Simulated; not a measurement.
Consider the cleavage of the Ga–Si bond: `N[SiH2][GaH2]` + `PS` → `S[PH][GaH2]` + `N[SiH3]`.

Program: an electronic-structure code. Geometries: PBE0-D4/def2-TZVP. ΔE: electronic, gas phase. CCSD(T)/CBS adds triple-zeta CCSD(T) − MP2 to the extrapolated MP2 energy (def2 sets, frozen cores). This one scheme is used for every species. DFT in def2-TZVPP. B3LYP here is the variant with VWN-RPA as its local correlation; programs differ in this. For Ga outer-core shells are correlated without core-valence functions, which leaves a few kJ/mol of doubt a bond. Scalar relativity is left out up to krypton. One conformer a species, not always the lowest. Close contacts that the SMILES don't draw, and that count in the energies: Ga···S 2.53 Å in `S[PH][GaH2]`.

**Question.** Is it downhill or uphill in electronic energy at CCSD(T)/CBS, and by how much? (Best estimate.)

**Answer.** Computed: Downhill: ΔE = -0.60 eV.

**Question.** What do these levels give: r2SCAN-D4, BHLYP-D4, CAM-B3LYP-D4, B3LYP, CCSD/def2-TZVPP, CCSD/CBS(def2)? (Estimate.)

**Answer.** The calculation gave: r2SCAN-D4 -0.60, BHLYP-D4 -0.49, CAM-B3LYP-D4 -0.47, B3LYP -0.45, CCSD/def2-TZVPP -0.52, CCSD/CBS(def2) -0.54 eV.

Largest T1 diagnostic among the species: 0.014.

The D4 term adds −0.05 eV with B3LYP and −0.02 eV with PBE0; it sums over pairs of atoms, weighted by their polarisabilities, and B3LYP, whose exchange is more repulsive, gets the larger term. In def2-TZVPP, CCSD(T) changes the Hartree–Fock value by −0.24 eV (the triples alone add −0.06 eV) and MP2 changes it by −0.33 eV.

Wall times of runs on species here (5 to 9 atoms): BHLYP-D4/def2-TZVPP single point (4 runs), 0.7 to 3.1 s each; CAM-B3LYP-D4/def2-TZVPP single point (4 runs), 0.8 to 3.5 s each; CCSD(T)/def2-TZVPP single point (4 runs), 3.6 to 72 s each; PBE0-D4/def2-TZVP vibrational analysis (4 runs), 15 s to 1.8 min each. They ran on 2 to 4 threads of various AMD EPYC and Arm Neoverse processors. The hosts were shared, so the times are rough. The program was a development build.
